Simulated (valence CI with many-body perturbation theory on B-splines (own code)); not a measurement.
## Energy levels of Rn XIV

Computed by configuration interaction combined with many-body perturbation theory (CI+MBPT): five valence electrons over a frozen Dirac-Fock core [Xe] 4f14, radial functions for each j: 7 s, 7 p, 8 d, 6 f, 4 g, 1 h, with the one-electron correlation potential Σ1, the two-electron term Σ2, the three-electron term Σ3, Breit, model QED; selected CI, second order for the rest, scaled by the run's own slope (own B-spline code, finite nucleus).

No measured levels were compared; by estimate terms of the open shell hold to 2 to 4 % of their energy, and close levels can change places. Among the levels kept, up to 440 cm⁻¹ of a level comes from second order outside the variational space, and about a tenth of that is noise between levels of different J, which matters for small intervals. Only levels of the ground parity were solved; by the run's estimate the other parity begins above the list, which can be wrong where configurations are misplaced.

Levels 1 to 32 of 32, with energies above the lowest level, (5d3/2^4 5d5/2) J=5/2. "Leading %" is the weight of the configuration and term that name the level; weights of strongly mixed levels are sums over their largest components and can fall short, so below about 35 % the name and the second component can differ from the true leading terms, or belong to a minority configuration. In the jj column 3d3/2^4 stands for four electrons in 3d with j = 3/2.

```
No.  Configuration  Term     J  E (cm⁻¹)  Leading %              Leading jj      g
  1            5d⁵    ⁶S   5/2       0.0         33    5d3/2^4 5d5/2 (76 %)  1.549
  2            5d⁵    ⁶S   5/2     29177         35  5d3/2^3 5d5/2^2 (66 %)  1.257
  3            5d⁵    ⁴G   7/2     46283         41  5d3/2^3 5d5/2^2 (96 %)  1.154
  4            5d⁵    ⁴D   3/2     47938         44  5d3/2^3 5d5/2^2 (95 %)  1.240
  5            5d⁵    ⁴G  11/2     50022         45  5d3/2^3 5d5/2^2 (94 %)  1.142
  6            5d⁵    ⁴G   9/2     54401         46  5d3/2^3 5d5/2^2 (88 %)  1.154
  7            5d⁵    ⁴D   5/2     56404         37  5d3/2^3 5d5/2^2 (76 %)  1.137
  8            5d⁵    ⁴P   1/2     59307         52  5d3/2^3 5d5/2^2 (78 %)  1.792
  9            5d⁵    ²F   7/2     65633         35  5d3/2^3 5d5/2^2 (89 %)  1.109
 10            5d⁵    ²D   5/2     75717         35  5d3/2^2 5d5/2^3 (67 %)  1.233
 11            5d⁵    ²D   3/2     81214         51  5d3/2^3 5d5/2^2 (67 %)  0.785
 12            5d⁵    ⁴D   7/2     83688         50  5d3/2^2 5d5/2^3 (93 %)  1.218
 13            5d⁵    ²I  11/2     86373         55  5d3/2^2 5d5/2^3 (95 %)  1.072
 14            5d⁵    ⁴G   9/2     89039         47  5d3/2^2 5d5/2^3 (88 %)  1.149
 15            5d⁵    ⁴D   1/2     90664         72  5d3/2^2 5d5/2^3 (93 %)  0.649
 16            5d⁵    ⁴P   3/2     94436         52  5d3/2^2 5d5/2^3 (92 %)  1.201
 17            5d⁵    ²I  13/2     94667         99  5d3/2^2 5d5/2^3 (99 %)  1.076
 18            5d⁵    ²F   5/2     96719         41  5d3/2^2 5d5/2^3 (90 %)  1.013
 19            5d⁵    ²H   9/2    105720         51  5d3/2^2 5d5/2^3 (99 %)  1.111
 20            5d⁵    ²G   7/2    107770         60  5d3/2^2 5d5/2^3 (98 %)  0.993
 21            5d⁵    ⁴F   5/2    109300         58  5d3/2^2 5d5/2^3 (93 %)  1.040
 22            5d⁵    ²D   3/2    113600         87  5d3/2^2 5d5/2^3 (68 %)  0.825
 23            5d⁵    ²S   1/2    118330         44  5d3/2^2 5d5/2^3 (64 %)  1.847
 24            5d⁵    ²F   7/2    118860         42  5d3/2^2 5d5/2^3 (87 %)  1.057
 25            5d⁵    ⁴P   5/2    128050         36    5d3/2 5d5/2^4 (85 %)  1.241
 26            5d⁵    ²G   9/2    129230         66  5d3/2^2 5d5/2^3 (85 %)  1.105
 27            5d⁵    ⁴F   7/2    139660         32    5d3/2 5d5/2^4 (96 %)  1.195
 28            5d⁵    ²H  11/2    144010         60    5d3/2 5d5/2^4 (97 %)  1.070
 29            5d⁵    ²D   3/2    144480         50    5d3/2 5d5/2^4 (83 %)  0.917
 30            5d⁵    ²D   5/2    149820         65  5d3/2^2 5d5/2^3 (54 %)  1.136
 31            5d⁵    ²P   3/2    151180         76  5d3/2^2 5d5/2^3 (83 %)  1.210
 32            5d⁵    ²G   9/2    154280         70    5d3/2 5d5/2^4 (83 %)  1.113
```

The ionisation energy to 5d⁴ ³P0 of the next ion comes out as 264.73 eV (NIST: 264 ± 3 eV (theoretical)). All 32 levels together are meant to be complete up to 157130 cm⁻¹.

Run time: the run behind this took 4.1 min on one thread of Arm Neoverse V1. The host was shared with other jobs, which can slow a run.
